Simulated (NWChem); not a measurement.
GaNH₃ClF₂; SMILES of its parts N.[F][Ga]([F])[Cl]

```xyz
8

Ga    -0.0166    -0.2465     0.2276
F      1.2753    -1.1188     1.0779
F     -1.6698    -0.6150     0.7603
Cl     0.4017     1.7663    -0.4584
N     -0.0175    -1.3594    -1.5309
H     -0.9358    -1.8104    -1.6501
H      0.7052    -2.0911    -1.4733
H      0.1722    -0.7674    -2.3516
```
Atoms are numbered in this order, from 1.

Level: PBE-D3(BJ)/def2-SVP (NWChem), optimised geometry, unscaled harmonic frequencies. 

List the harmonic frequencies with IR intensities, and the thermochemistry.


```
frequency (cm⁻¹)  IR intensity (km/mol)
----------------  ---------------------
100                                 6.0
107                                 4.8
138                                 2.1
147                                 3.3
178                                19.9
192                                51.8
392                                 7.7
402                                34.0
613                                11.2
616                                17.9
656                                92.6
698                                90.8
1142                              179.1
1561                               24.2
1564                               25.5
3378                               20.9
3510                               66.0
3513                               60.5
```

| Quantity | Value |
|---|---|
| zero-point energy | 27.0 kcal/mol |
| thermal correction to the enthalpy at 298.15 K (with zero-point energy) | 32.6 kcal/mol |
| heat capacity Cv | 24.5 cal/(mol K) |
| entropy at 298.15 K and 1 atm (symmetry number 1) | 89.3 cal/(mol K) |
| dipole moment | 6.34 D |

Rigid rotor and harmonic oscillator; modes under 100 cm⁻¹ make the entropy uncertain.
